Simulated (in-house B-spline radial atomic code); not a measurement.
Successive ionisation energies of darmstadtium; each step leads to the configuration of the next row (after the last: bare). NIST's values go from ground level to ground level; the uncertainty of those that are theory runs from under 0.1 % in few-electron ions to several per cent in heavy many-electron ones. Computed with a B-spline radial code for spherical atoms: non-relativistic Hartree-Fock, average of the configuration, point nuclei.

For ions that NIST doesn't list, the configuration is carried over from the isoelectronic series.

This level leaves out relativity, spin-orbit splitting included, which matters for heavy ions.

| ion | configuration | ionisation energy (eV) | tabulated value (eV) | tabulated kind | computed minus tabulated (eV) | highest orbital | largest mean radius (bohr) |
| --- | --- | --- | --- | --- | --- | --- | --- |
| Ds103+ | [He] 2s2 2p3 | 37880.4 | 39100 | tabulated theory | -1220 | 2p | 0.055763 |
| Ds104+ | [He] 2s2 2p2 | 38387.2 | 49800 | tabulated theory | -11413 | 2p | 0.055611 |
| Ds105+ | [He] 2s2 2p1 | 38896.6 | 50700 | tabulated theory | -11803 | 2p | 0.055459 |
| Ds106+ | [He] 2s2 | 39528.6 | 51600 | tabulated theory | -12071 | 2s | 0.055308 |
| Ds107+ | [He] 2s1 | 39973.1 | - | - | - | 2s | 0.055168 |
| Ds108+ | 1s2 | 162761.1 | 201112 | tabulated theory | -38351 | 1s | 0.013683 |
| Ds109+ | 1s1 | 164628.9 | 204394 | tabulated theory | -39765 | 1s | 0.013636 |

Task: Where is the largest jump?

Result: From Ds107+ to Ds108+, by a factor of 4.07 (39973 to 162760 eV); the highest orbital goes from 2s to 1s.

Run times: 7 timed runs behind this took 0.02 to 0.05 s of wall time each (median 0.03 s), on one thread (processor not recorded).
